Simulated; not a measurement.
Results of a calculation; reference values are marked as such.
Np71+, 22 electrons, occupied as [Ar] 3d4.

Level of theory: scalar-relativistic Kohn-Sham, PBEsol, spin-polarised, spherical densities, finite nucleus; open shells are filled with parallel spins first (spin-orbit coupling, left out, can overturn this in heavy ions); Fermi nuclear charge, rms radius 5.7436 fm (a radial shooting solver on a logarithmic mesh with Libxc functionals).

Energy parts (eV):
total: -629954.67
kinetic: 766572.24
electron-nucleus: -1459940.29
Hartree: 70646.89
exchange-correlation: -7233.52

Orbitals (lengths in bohr, moments of r in powers of bohr; r(max) is where P^2 peaks; r(90%) holds 90 % of the orbital's charge):
| orbital | occ. | eigenvalue (eV) | <r^2> | r(90%) | r(max) |
|---|---|---|---|---|---|
| 1s up | 1 | -124580.2 | 0.0002541 | 0.0249 | 0.007975 |
| 1s down | 1 | -124579.7 | 0.0002541 | 0.0249 | 0.007975 |
| 2s up | 1 | -27814.74 | 0.003751 | 0.0877 | 0.04742 |
| 2s down | 1 | -27788.98 | 0.003746 | 0.0876 | 0.04740 |
| 2p up | 3 | -23992.78 | 0.003355 | 0.0855 | 0.04058 |
| 2p down | 3 | -23970.53 | 0.003349 | 0.0855 | 0.04055 |
| 3s up | 1 | -10592.96 | 0.02226 | 0.204 | 0.1312 |
| 3s down | 1 | -10560.69 | 0.02232 | 0.204 | 0.1313 |
| 3p up | 3 | -9505.939 | 0.02330 | 0.211 | 0.1329 |
| 3p down | 3 | -9474.595 | 0.02337 | 0.211 | 0.1330 |
| 3d up | 4 | -8701.439 | 0.01869 | 0.194 | 0.1071 |
| 3d down | 0 | -8661.875 | 0.01877 | 0.195 | 0.1073 |

The highest occupied level is 3d up at -8701.4 eV. Spin moment in Bohr magnetons: 4. The spin density at the nucleus is -313.4 e/bohr^3 (1s -53.7, 2s -818.7, 3s 559.0). The electron density at the nucleus is 7.41e+06 e/bohr^3 (large components only). Summed over all electrons, <r^2> = 0.2875 bohr^2, which gives a Langevin (diamagnetic) susceptibility term of -0.228 x 10^-6 cm^3/mol. For comparison, the ionisation energy in NIST's Atomic Spectra Database is 8890 eV (theoretical). In exact Kohn-Sham theory the highest level is minus the ionisation energy; the functional's error, spin-orbit coupling or QED terms that a run lacks, the filling of open shells and the uncertainty of a tabulated value can all part the two. The density falls to 0.001 e/bohr^3 at r = 0.48 bohr.

The run behind this took 0.11 s (wall time) on one thread (processor not recorded).
